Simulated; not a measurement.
Reactions of `N=CCCl`.

Program: an electronic-structure code. Geometries: PBE0-D4/def2-TZVP. ΔE: electronic, gas phase. CCSD(T)/CBS adds triple-zeta CCSD(T) − MP2 to the extrapolated MP2 energy (def2 sets, frozen cores). This one scheme is used for every species. Functionals use def2-TZVPP. B3LYP here is the variant with VWN-RPA as its local correlation; programs differ in this. For Se outer-core shells are correlated without core-valence functions, which leaves a few kJ/mol of doubt a bond. Scalar relativity is left out up to krypton. Each species was taken in one conformer, which may not be the lowest.

| reaction | CCSD(T)/CBS(def2) (kJ/mol) |
| --- | --- |
| `N=CCCl` + NH₃ → `N=CCN` + HCl | ? |
| `N=CCCl` + CH₃OH → `COCC=N` + HCl | 15 |
| `N=CCCl` + HCl → `ClCCl` + `C=N` | 57 |
| `N=CCCl` + H–F → `N=CF` + `CCl` | ? |
| `N=CCCl` + H₂S → `N=CS` + `CCl` | 3 |
| `N=CCCl` + `C=[Se]` → `ClCC=[Se]` + `C=N` | 3 |

Task: Fill in the missing values. (Best estimate.)

Result: the program gave: `N=CCCl` + NH₃ → `N=CCN` + HCl: +7.6 kJ/mol; `N=CCCl` + H–F → `N=CF` + `CCl`: +21.2 kJ/mol.

Largest T1 diagnostic: 0.015, for `C=[Se]`.

Wall-clock times of runs on species here (2 to 12 atoms): PBE0-D4/def2-TZVPP single point (15 runs), 0.15 to 4.2 s each; PBE0-D4/def2-TZVP vibrational analysis (13 runs), 1.2 s to 2.5 min each. They ran on 2 to 4 threads of various AMD EPYC and Arm Neoverse processors (where recorded). Some hosts were shared, so the times are rough. The program was a development build.
